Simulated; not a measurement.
Program: an electronic-structure code.

The input (input.yaml):

```yaml
crystal:
  periodic: [false, false, false]
  atoms:
    - { symbol: B, position_ang: [-0.060389, -0.292172, 0.077579] }
    - { symbol: O, position_ang: [-0.05975, -0.252148, 1.445676] }
    - { symbol: H, position_ang: [-0.953542, -0.381604, 1.806831] }
    - { symbol: H, position_ang: [0.966326, -0.191498, -0.507181] }
    - { symbol: F, position_ang: [-1.204339, -0.493258, -0.568687] }
    - { symbol: F, position_ang: [0.130335, 2.342951, 0.891132] }
    - { symbol: H, position_ang: [0.282357, 1.589928, 1.437752] }
basis:
  gaussian: { orbitals: "6-31G*" }
hamiltonian:
  xc: b3lyp
  dispersion: d4
neb:
  order_check: false
  images: 7
  f_tol: 0.03
  max_iterations: 8
  final_atoms:
    - { symbol: B, position: [0.02396669, 0.38543487, -0.15191486] }
    - { symbol: O, position: [0.03965875, 0.01418932, 1.7267417] }
    - { symbol: H, position: [-0.84331387, -0.36834214, 1.87312685] }
    - { symbol: H, position: [1.01118128, -0.19016823, -0.49355711] }
    - { symbol: F, position: [-1.18458024, -0.16035334, -0.42710904] }
    - { symbol: F, position: [0.04884328, 1.73687773, -0.06260159] }
    - { symbol: H, position: [0.00524211, 0.90456078, 2.11841605] }
  initial_path: idpp
```

Run as:

```bash
$ dft run input.yaml --threads 1 --pin off --max-ram 2048MiB --backend cpu --events-out ev --progress --plain --runs-dir out
```

Does this input run?

The program refused the input.

```
Error: 7 input errors — fix all and re-run
  1. invalid value for `neb.final_atoms`: atom 0 takes position alone, and under basis.gaussian position_ang alone
  2. invalid value for `neb.final_atoms`: atom 1 takes position alone, and under basis.gaussian position_ang alone
  3. invalid value for `neb.final_atoms`: atom 2 takes position alone, and under basis.gaussian position_ang alone
  4. invalid value for `neb.final_atoms`: atom 3 takes position alone, and under basis.gaussian position_ang alone
  5. invalid value for `neb.final_atoms`: atom 4 takes position alone, and under basis.gaussian position_ang alone
  6. invalid value for `neb.final_atoms`: atom 5 takes position alone, and under basis.gaussian position_ang alone
  7. invalid value for `neb.final_atoms`: atom 6 takes position alone, and under basis.gaussian position_ang alone
```

The B3LYP-D4/6-31G* path search behind this (7 atoms in its input) lasted 0.02 s of wall time on one thread of Arm Neoverse V1. The host was shared, so the time is rough. The program was a development build.
